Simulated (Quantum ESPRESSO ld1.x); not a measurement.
All-electron atom: the polonium ion Po42+ in [Kr] 4d6 (the NIST ground configuration).

All-electron calculation, Dirac Kohn-Sham, BLYP, spin-unpolarised, spherical densities, point nucleus; open shells are shared between the two j in proportion to 2j + 1. Program: ld1.x of Quantum ESPRESSO 7.5.

Energy parts (eV):
part                    energy
total                  -574891
kinetic                 681122
electron-nucleus      -1377201
Hartree                 130176
exchange-correlation     -8987

Orbitals (lengths in bohr, moments of r in powers of bohr; <r^-3> diverges for s and p1/2; r(90%) holds 90 % of the orbital's charge):
orbital,occ.,eigenvalue (eV),r(90%),<r^-3>,small-component weight
1s1/2,2,-95039.1,0.0285,-,1.03e-01
2s1/2,2,-18710.9,0.102,-,2.40e-02
2p1/2,2,-18057.8,0.0887,-,2.41e-02
2p3/2,4,-15600.0,0.101,25480,2.10e-02
3s1/2,2,-5954.63,0.245,-,8.24e-03
3p1/2,2,-5664.83,0.237,-,8.17e-03
3p3/2,4,-5101.36,0.259,6224,7.32e-03
3d3/2,4,-4636.26,0.233,1093,7.17e-03
3d5/2,6,-4516.88,0.239,883.8,6.94e-03
4s1/2,2,-2624.15,0.485,-,3.43e-03
4p1/2,2,-2496.99,0.485,-,3.35e-03
4p3/2,4,-2322.44,0.519,1982,3.07e-03
4d3/2,2.4,-2121.57,0.513,341.1,2.92e-03
4d5/2,3.6,-2085.25,0.523,272.6,2.85e-03

The highest occupied level is 4d5/2 at -2085.2 eV. For comparison, the ionisation energy in NIST's Atomic Spectra Database is 2115 eV (theoretical). In exact Kohn-Sham theory the highest level is minus the ionisation energy; the functional's error, spin-orbit coupling or QED terms that a run lacks, the filling of open shells and the uncertainty of a tabulated value can all part the two. The density falls to 0.001 e/bohr^3 at r = 0.98 bohr.

Beside tabulated values, note that spin-unpolarised runs miss the spin-polarisation part of the exchange energy of open shells.

Run time: the run behind this took 1.6 s on one thread (processor not recorded).
